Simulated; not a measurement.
Two members of one family ((LiMe)n), computed with an electronic-structure code in the gas phase. The two geometries come from different levels. Binding counts from free atoms in the multiplicity of their measured ground term, without zero-point energy. The structures are stationary points that may keep the symmetry of their start.

First: (LiMe)2 ring (singlet, charge 0, PBE0-D4/def2-TZVP geometry).

| atom | x (Å) | y (Å) | z (Å) |
| --- | --- | --- | --- |
| Li1 | -0.780 | -0.094 | -0.735 |
| C2 | -0.586 | -1.486 | 0.811 |
| Li3 | 0.806 | 0.069 | 0.711 |
| C4 | 0.588 | 1.483 | -0.815 |
| H5 | -0.485 | -1.456 | 1.911 |
| H6 | -0.129 | -2.446 | 0.525 |
| H7 | -1.669 | -1.661 | 0.689 |
| H8 | 0.081 | 2.413 | -0.516 |
| H9 | 1.659 | 1.706 | -0.663 |
| H10 | 0.514 | 1.473 | -1.916 |

```csv
level,HOMO (eV),LUMO (eV),gap (eV),binding per atom (eV)
PBE-D4/def2-SVP,-4.15,-0.88,3.27,3.31
PBE-D4/def2-TZVP,-4.34,-0.93,3.41,3.29
r2SCAN-D4/def2-TZVP,-4.53,-0.32,4.21,3.26
PBE0-D4/def2-SVP,-5.42,-0.38,5.04,3.28
PBE0-D4/def2-TZVP,-5.57,-0.39,5.17,3.26
```

Second: (LiMe)3 ring (singlet, charge 0, PBE-D4/def2-SVP geometry).

```csv
atom,x (Å),y (Å),z (Å)
Li1,0.847,0.950,-0.846
C2,1.982,-0.761,-1.016
Li3,0.432,-1.440,0.177
C4,-1.309,-1.475,1.268
Li5,-1.273,0.504,0.655
C6,-0.673,2.236,-0.259
H7,2.816,-0.013,-1.011
H8,2.478,-1.638,-0.523
H9,1.904,-1.075,-2.086
H10,-1.447,-2.475,0.779
H11,-2.372,-1.175,1.458
H12,-0.928,-1.719,2.291
H13,-1.619,2.375,-0.842
H14,-0.867,2.754,0.716
H15,0.029,2.951,-0.760
```

**Question.** Estimate how these quantities change from the first to the second (second minus first).

**Answer.** 
```json
{"level": "PBE-D4/def2-SVP", "Δ HOMO (eV)": "-0.66", "Δ LUMO (eV)": "0.06", "Δ gap (eV)": "0.73", "Δ binding per atom (eV)": "0.06"}
{"level": "PBE-D4/def2-TZVP", "Δ HOMO (eV)": "-0.67", "Δ LUMO (eV)": "0.04", "Δ gap (eV)": "0.71", "Δ binding per atom (eV)": "0.05"}
{"level": "r2SCAN-D4/def2-TZVP", "Δ HOMO (eV)": "-0.71", "Δ LUMO (eV)": "-0.01", "Δ gap (eV)": "0.69", "Δ binding per atom (eV)": "0.05"}
{"level": "PBE0-D4/def2-SVP", "Δ HOMO (eV)": "-0.69", "Δ LUMO (eV)": "0.08", "Δ gap (eV)": "0.77", "Δ binding per atom (eV)": "0.05"}
{"level": "PBE0-D4/def2-TZVP", "Δ HOMO (eV)": "-0.70", "Δ LUMO (eV)": "0.07", "Δ gap (eV)": "0.76", "Δ binding per atom (eV)": "0.05"}
```

Wall-clock times: PBE0-D4/def2-SVP single point (2 runs, 10 to 15 atoms), 0.65 to 1.4 s each; PBE-D4/def2-SVP single point (2 runs, 10 to 15 atoms), 1 to 1.1 s each; PBE-D4/def2-TZVP single point (4 runs, 10 to 15 atoms), 1.2 to 1.9 s each; r2SCAN-D4/def2-TZVP single point (4 runs, 10 to 15 atoms), 1.6 to 3.1 s each; PBE0-D4/def2-TZVP single point (6 runs, 10 to 15 atoms), 1.2 to 11 s each; PBE-D4/def2-SVP relaxation (15 atoms), 3.8 s; PBE0-D4/def2-TZVP relaxation (10 atoms), 4.8 s. They ran on 4 threads of Arm Neoverse V1. Launch command: `dft run in.yaml --threads 4 --pin off --events-out ev --progress --plain --max-ram 3916MiB`. This isn't a like-for-like benchmark. The hosts were shared with other jobs. The program was a development build.
